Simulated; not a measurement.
Sg3+, 103 electrons, occupied as [Rn] 5f14 6d3 (the NIST ground configuration).

Calculated with a radial shooting solver on a logarithmic mesh with Libxc functionals: Dirac Kohn-Sham, PBE, spin-unpolarised, spherical densities, point nucleus; open shells are shared between the two j in proportion to 2j + 1.

Energy parts (hartree):
| part | energy |
|---|---|
| total | -40826.3360 |
| kinetic | 55850.2426 |
| electron-nucleus | -110754.5638 |
| Hartree | 14707.5245 |
| exchange-correlation | -629.5394 |

Orbitals (lengths in bohr, moments of r in powers of bohr; r(max) is where P^2 peaks; r(90%) holds 90 % of the orbital's charge):
orbital  occ.  eigenvalue (hartree)  r(90%)      <r^2>    r(max)
1s1/2       2             -6099.237  0.0204  0.0001687  0.006024
2s1/2       2             -1207.716  0.0715   0.002426   0.03827
2p1/2       2             -1168.234  0.0610   0.001610   0.02593
2p3/2       4             -874.3681  0.0775   0.002764   0.03693
3s1/2       2             -318.8392   0.174    0.01591    0.1094
3p1/2       2             -301.2109   0.167    0.01408    0.1004
3p3/2       4             -231.0239   0.197    0.02008    0.1218
3d3/2       4             -205.3673   0.175    0.01479   0.09255
3d5/2       6             -192.6258   0.183    0.01634   0.09794
4s1/2       2             -88.67330   0.361    0.07199    0.2425
4p1/2       2             -80.47923   0.361    0.07066    0.2376
4p3/2       4             -60.93423   0.418    0.09545    0.2774
4d3/2       4             -48.67175   0.417    0.09165    0.2636
4d5/2       6             -45.35470   0.432    0.09891    0.2742
4f5/2       6             -29.21118   0.418    0.08679    0.2262
4f7/2       8             -28.25944   0.426    0.09004    0.2307
5s1/2       2             -22.27008   0.712     0.2859    0.4878
5p1/2       2             -18.79135   0.735     0.3016    0.4956
5p3/2       4             -13.46559   0.854     0.4068    0.5727
5d3/2       4              -8.54214   0.936     0.4752    0.5985
5d5/2       6              -7.77164   0.976     0.5156    0.6215
5f5/2       6              -2.17234    1.31     0.8573    0.6977
5f7/2       8              -2.03615    1.35     0.9069    0.7122
6s1/2       2              -4.34961    1.53      1.300    0.9982
6p1/2       2              -3.23081    1.69      1.556     1.066
6p3/2       4              -2.29488    2.05      2.280     1.274
6d3/2     1.2              -1.10952    2.86      4.221     1.611
6d5/2     1.8              -1.04018    3.02      4.691     1.700

The highest occupied level is 6d5/2 at -28.305 eV. The density falls to 0.001 e/bohr^3 at r = 3.66 bohr. Summed over all electrons, <r^2> = 51.72 bohr^2, which gives a Langevin (diamagnetic) susceptibility term of -41 x 10^-6 cm^3/mol.

The calculation behind this took 0.17 s of wall time on one thread (processor not recorded).
